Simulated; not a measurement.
Start from `[NH2][GeH]([OH])[CH2]Cl` and change one atom or group to get `[OH][GeH]([Cl])[CH2]Cl`.

PBE0-D4/def2-TZVP geometries, multiplicity 1. Each molecule was computed in one conformer, which needn't be the lowest.

Scalar relativity is left out up to krypton.

| property | `[NH2][GeH]([OH])[CH2]Cl` |
| --- | --- |
| HOMO energy (PBE/def2-TZVPP) / eV | -6.17 |
| HOMO–LUMO gap (PBE0/def2-TZVPP) / eV | 7.92 |
| HOMO energy (B3LYP/def2-TZVPP) / eV | -7.35 |
| HOMO–LUMO gap (PBE/def2-TZVPP) / eV | 5.48 |
| HOMO energy (PBE0/def2-TZVPP) / eV | -7.59 |
| size of the dipole moment (ωB97M-V/def2-TZVPP) / D | 1.12 |

**Question.** Give the same properties after the change, and the shifts. (An estimate is asked.)

**Answer.** The program gave:
```tsv
property	`[OH][GeH]([Cl])[CH2]Cl`	shift
HOMO energy (PBE/def2-TZVPP) / eV	-6.91	-0.74
HOMO–LUMO gap (PBE0/def2-TZVPP) / eV	8.07	0.15
HOMO energy (B3LYP/def2-TZVPP) / eV	-8.01	-0.66
HOMO–LUMO gap (PBE/def2-TZVPP) / eV	5.72	0.24
HOMO energy (PBE0/def2-TZVPP) / eV	-8.25	-0.66
size of the dipole moment (ωB97M-V/def2-TZVPP) / D	1.33	0.21
```

With PBE0 the HOMO falls by 0.66 eV and the LUMO falls by 0.50 eV, so the gap widens by about 0.16 eV. PBE moves the HOMO by -0.74 eV and ωB97M-V by -0.54 eV. Dipoles are sizes alone; their direction can turn.

B3LYP here is the variant with VWN-RPA as its local correlation; programs differ in this.

Positive LUMOs are unbound, so they and the gaps depend on the basis.

Wall times of runs on species here (9 to 11 atoms): PBE0-D4/def2-TZVPP single point (2 runs), 5 to 7 s each on 2 to 4 threads; wB97M-V/def2-TZVPP single point (2 runs), 17 to 20 s each on 2 to 4 threads; PBE0-D4/def2-TZVP relaxation (2 runs), 15 to 50 s each on 2 to 4 threads, plus one NVIDIA H100 GPU for one of the runs. They ran on AMD EPYC 7R13 or Arm Neoverse V1. The hosts and some GPUs were shared, so the times are rough. The program was a development build.
